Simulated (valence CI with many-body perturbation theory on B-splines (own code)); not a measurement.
**Fr LVII: electric-dipole lines**

Method: relativistic CI+MBPT: three valence electrons over a frozen Dirac-Fock core [Ar] 3d10, radial functions for each j: 11 s, 11 p, 10 d, 8 f, 5 g, 2 h, with the one-electron correlation potential Σ1, the two-electron term Σ2, the three-electron term Σ3, Breit, model QED; selected CI, second order for the rest, scaled by the run's own slope (own B-spline code, finite nucleus).

The last digits are not significant, and no measured levels were compared; by estimate large intervals hold to a few tenths of a per cent, small ones and those within an open d or f shell to about a per cent.

Lines 201 to 250 of 565 in falling wavelength, among levels below 1326.3 eV, chosen from the strongest by gf and those to the six lowest levels. Wavelengths and rates use the calculated energies. Electric multipoles are in the length gauge, E1 and E2 with the static RPA response of the core. Weak lines are less certain than strong ones. Lines between different terms over intervals too small for the method are left out, as are lines whose strength nearly cancels. Where a level lies close to another of its J and parity, the split of strength between their lines is uncertain. The highest levels of a list are the least certain.

Levels are named by their leading jj configuration (3d3/2^4 stands for four electrons in 3d with j = 3/2), which in mixed levels can hold well under half, so a name can repeat and another be missing. Letters in brackets count levels of one name in rising energy.

| λ vac (Å) | Upper | Lower | A (s⁻¹) | log gf | Branch % |
| --- | --- | --- | --- | --- | --- |
| 47.93 | (4p1/2 4p3/2 4f7/2) J=7/2 [a] | (4p1/2 4p3/2 4d3/2) J=5/2 [b] | 2.32e+11 | -0.19 | 11.8 |
| 47.90 | (4s 4d5/2^2) J=5/2 | (4s 4p3/2 4d5/2) J=3/2 [a] | 1.16e+11 | -0.62 | 5.9 |
| 47.84 | (4p1/2 4p3/2 4f5/2) J=3/2 [b] | (4p1/2 4p3/2 4d3/2) J=1/2 [b] | 3.26e+11 | -0.35 | 16.2 |
| 47.84 | (4s 4p3/2 4d5/2) J=7/2 [a] | (4s 4p3/2^2) J=5/2 | 5.63e+11 | 0.19 | 52.9 |
| 47.81 | (4p1/2 4p3/2 4d5/2) J=5/2 [b] | (4p1/2 4p3/2^2) J=3/2 | 1.14e+12 | 0.37 | 40.8 |
| 47.79 | (4p1/2 4d5/2^2) J=5/2 | (4p1/2 4p3/2 4d5/2) J=5/2 [a] | 4.41e+11 | -0.04 | 33.0 |
| 47.78 | (4s 4d5/2 4f5/2) J=5/2 [b] | (4s 4d3/2 4d5/2) J=3/2 [b] | 2.21e+11 | -0.34 | 17.3 |
| 47.77 | (4s 4d5/2 4f5/2) J=3/2 [a] | (4s 4d3/2 4d5/2) J=5/2 [b] | 1.59e+11 | -0.66 | 11.1 |
| 47.55 | (4s 4d5/2 4f5/2) J=3/2 [b] | (4s 4d3/2 4d5/2) J=3/2 [b] | 3.24e+11 | -0.36 | 25.0 |
| 47.53 | (4s 4d5/2 4f5/2) J=7/2 [b] | (4s 4p3/2 4f5/2) J=7/2 [a] | 2.03e+11 | -0.26 | 14.7 |
| 47.51 | (4p1/2 4p3/2 4f5/2) J=1/2 | (4p1/2 4p3/2 4d3/2) J=1/2 [b] | 3.48e+11 | -0.63 | 19.2 |
| 47.51 | (4s 4d3/2 4d5/2) J=7/2 [b] | (4s 4p3/2 4d3/2) J=5/2 [a] | 1.15e+11 | -0.51 | 3.9 |
| 47.49 | (4p3/2^2 4d5/2) J=5/2 [b] | (4p3/2^3) J=3/2 | 1.55e+12 | 0.50 | 30.4 |
| 47.48 | (4s 4p1/2 4f5/2) J=3/2 | (4s 4p1/2 4d3/2) J=1/2 | 3.48e+11 | -0.33 | 56.9 |
| 47.47 | (4s^2 4f5/2) J=5/2 | (4s^2 4d3/2) J=3/2 | 3.08e+11 | -0.20 | 76.6 |
| 47.47 | (4p1/2 4d5/2^2) J=3/2 | (4p1/2 4p3/2 4d5/2) J=3/2 [a] | 4.24e+11 | -0.24 | 28.9 |
| 47.46 | (4s 4p3/2 4f7/2) J=5/2 [a] | (4s 4p3/2 4d3/2) J=3/2 [b] | 3.64e+11 | -0.13 | 21.7 |
| 47.43 | (4s 4p3/2 4f5/2) J=3/2 [b] | (4s 4p3/2 4d3/2) J=1/2 [b] | 3.86e+11 | -0.28 | 13.4 |
| 47.32 | (4s 4d5/2 4f5/2) J=5/2 [b] | (4s 4d3/2 4d5/2) J=5/2 [c] | 1.67e+11 | -0.47 | 13.1 |
| 47.30 | (4s 4p1/2 4d5/2) J=5/2 [b] | (4s 4p1/2 4p3/2) J=5/2 | 1.41e+11 | -0.55 | 24.3 |
| 47.21 | (4s 4d5/2 4f5/2) J=1/2 | (4s 4p3/2 4f5/2) J=3/2 [a] | 3.88e+11 | -0.59 | 29.4 |
| 47.14 | (4s 4d3/2 4f5/2) J=5/2 [a] | (4s 4d3/2^2) J=3/2 | 1.10e+11 | -0.66 | 3.3 |
| 47.04 | (4s 4d3/2 4f5/2) J=3/2 [b] | (4s 4d3/2^2) J=1/2 | 3.61e+11 | -0.32 | 10.0 |
| 47.04 | (4p1/2 4d5/2^2) J=9/2 | (4p1/2 4p3/2 4d5/2) J=9/2 | 1.55e+11 | -0.29 | 10.8 |
| 46.95 | (4s 4p3/2 4f5/2) J=7/2 [b] | (4s 4p3/2 4d3/2) J=5/2 [b] | 6.00e+11 | 0.20 | 20.4 |
| 46.91 | (4s 4p1/2 4d5/2) J=3/2 | (4s 4p1/2 4p3/2) J=5/2 | 2.62e+10 | -1.46 | 2.7 |
| 46.91 | (4s 4d5/2 4f5/2) J=9/2 | (4s 4d3/2 4d5/2) J=9/2 | 2.62e+11 | -0.06 | 21.9 |
| 46.90 | (4s 4p3/2 4f5/2) J=3/2 [a] | (4s 4p3/2 4d3/2) J=1/2 [a] | 2.47e+11 | -0.49 | 12.0 |
| 46.85 | (4s 4d3/2 4f5/2) J=5/2 [b] | (4s 4d3/2^2) J=5/2 | 2.44e+11 | -0.32 | 6.2 |
| 46.85 | (4s 4d3/2 4f5/2) J=7/2 [b] | (4s 4d3/2^2) J=5/2 | 5.22e+11 | 0.14 | 14.7 |
| 46.78 | (4s 4d5/2^2) J=3/2 | (4s 4p3/2 4d5/2) J=3/2 [a] | 3.52e+11 | -0.34 | 22.0 |
| 46.76 | (4s 4d3/2 4d5/2) J=5/2 [b] | (4s 4p3/2 4d3/2) J=3/2 [a] | 4.14e+11 | -0.09 | 15.8 |
| 46.70 | (4s 4d3/2 4f5/2) J=1/2 | (4s 4d3/2^2) J=1/2 | 6.07e+11 | -0.40 | 15.5 |
| 46.56 | (4p1/2 4p3/2 4f7/2) J=7/2 [b] | (4p1/2 4p3/2 4d3/2) J=5/2 [b] | 1.08e+11 | -0.55 | 6.7 |
| 46.52 | (4s 4p3/2 4f5/2) J=7/2 [a] | (4s 4p3/2 4d3/2) J=5/2 [a] | 6.70e+11 | 0.24 | 37.5 |
| 46.50 | (4s 4d5/2^2) J=5/2 | (4s 4p3/2 4d5/2) J=5/2 [a] | 4.75e+11 | -0.03 | 24.3 |
| 46.45 | (4s 4p3/2 4f7/2) J=9/2 [a] | (4s 4p3/2 4d3/2) J=7/2 | 5.22e+11 | 0.23 | 44.9 |
| 46.35 | (4s 4d5/2 4f5/2) J=3/2 [a] | (4s 4d3/2 4d5/2) J=3/2 [a] | 5.58e+11 | -0.14 | 39.1 |
| 46.22 | (4p1/2 4p3/2 4f5/2) J=7/2 [b] | (4p1/2 4p3/2 4d3/2) J=5/2 [b] | 8.09e+11 | 0.32 | 30.9 |
| 46.18 | (4s 4p3/2 4f5/2) J=5/2 | (4s 4p3/2 4d3/2) J=3/2 [b] | 1.75e+11 | -0.47 | 9.2 |
| 46.17 | (4s 4d5/2 4f5/2) J=5/2 [a] | (4s 4d3/2 4d5/2) J=5/2 [a] | 5.33e+11 | 0.01 | 39.4 |
| 46.13 | (4s 4p3/2 4f5/2) J=1/2 | (4s 4p3/2 4d3/2) J=1/2 [a] | 4.03e+11 | -0.59 | 60.5 |
| 46.11 | (4s 4d3/2 4d5/2) J=5/2 [c] | (4s 4p3/2 4d3/2) J=5/2 [a] | 2.35e+11 | -0.35 | 8.1 |
| 46.06 | (4p1/2 4d5/2^2) J=7/2 | (4p1/2 4p3/2 4d5/2) J=7/2 [a] | 1.41e+11 | -0.45 | 7.0 |
| 46.05 | (4s 4d3/2 4d5/2) J=5/2 [c] | (4s 4p3/2 4d3/2) J=3/2 [a] | 2.90e+11 | -0.26 | 10.1 |
| 46.00 | (4s 4p3/2 4d5/2) J=7/2 [b] | (4s 4p3/2^2) J=5/2 | 7.38e+11 | 0.27 | 26.4 |
| 45.97 | (4s 4p3/2 4f7/2) J=7/2 [b] | (4s 4p3/2 4d3/2) J=5/2 [b] | 3.49e+11 | -0.05 | 14.4 |
| 45.90 | (4s 4d5/2 4f5/2) J=7/2 [a] | (4s 4d3/2 4d5/2) J=7/2 [a] | 4.20e+11 | 0.03 | 31.3 |
| 45.76 | (4s 4p1/2 4f5/2) J=7/2 | (4s 4p1/2 4d3/2) J=5/2 | 3.95e+11 | 0.00 | 88.5 |
| 45.74 | (4p1/2^2 4f5/2) J=5/2 | (4p1/2^2 4d3/2) J=3/2 | 5.02e+11 | -0.02 | 70.5 |

Cost: the run behind this needed 1.7 min on one thread of Arm Neoverse V1. The host was shared with other jobs, which can slow a run.
